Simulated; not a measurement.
Vertical singlet–triplet gap (eV) of eight silicon and germanium compounds: PBE beside CAM-B3LYP, computed with an electronic-structure code for isolated molecules in the bases named; differences from unrounded values. The eight are the first of their class met in an unordered collection, after screening for sound electronic states; none was chosen by its value. Functionals give these values as differences of separate SCF runs (ΔSCF), EOM-CCSD as a root; each molecule has one DFT geometry for both levels.

| molecule | basis | CAM-B3LYP |
|---|---|---|
| Si(H)(F)(Br)(vinyl) (C2H4BrFSi), SMILES [SiH](C=C)(F)Br | def2-SVPD | 4.16 |
| F₂H₅NSi₂, SMILES F[SiH2]N[SiH2]F | def2-SVPD | 7.04 |
| Ge(H)2(Me)(OMe) (C₂H₈GeO), SMILES C[O][GeH2][CH3] | def2-SVPD | 6.52 |
| C3H4ClNSi, SMILES Cl[Si@@H]1C=CN=C1 | def2-TZVPD | 2.78 |
| C4H9FSi, SMILES C(/F)([SiH2]C)=C/C | def2-SVPD | 4.17 |
| C₄H₉NSi, SMILES CN=C1C[SiH2]C1 | def2-SVPD | 4.32 |
| C₂H₄F₂OSi, SMILES [SiH2]1C(OC1)(F)F | def2-SVPD | 6.52 |
| GeH₇NSSi, SMILES N[SiH2][S][GeH3] | def2-SVPD | 5.26 |

Q: Estimate the PBE values and say how PBE differs from CAM-B3LYP over the set. (Estimate from the structure and the level; the computed values follow.)

A: 
```
molecule                                                  PBE  difference
-------------------------------------------------------  ----  ----------
Si(H)(F)(Br)(vinyl) (C2H4BrFSi), SMILES [SiH](C=C)(F)Br  4.22        0.05
F₂H₅NSi₂, SMILES F[SiH2]N[SiH2]F                         6.53       -0.51
Ge(H)2(Me)(OMe) (C₂H₈GeO), SMILES C[O][GeH2][CH3]        5.87       -0.65
C3H4ClNSi, SMILES Cl[Si@@H]1C=CN=C1                      2.43       -0.35
C4H9FSi, SMILES C(/F)([SiH2]C)=C/C                       4.18        0.01
C₄H₉NSi, SMILES CN=C1C[SiH2]C1                           4.17       -0.15
C₂H₄F₂OSi, SMILES [SiH2]1C(OC1)(F)F                      5.85       -0.67
GeH₇NSSi, SMILES N[SiH2][S][GeH3]                        4.81       -0.45
```
PBE lies below CAM-B3LYP in 6 and above it in 2 of the eight; the mean signed difference is -0.34 and the largest -0.67 eV.
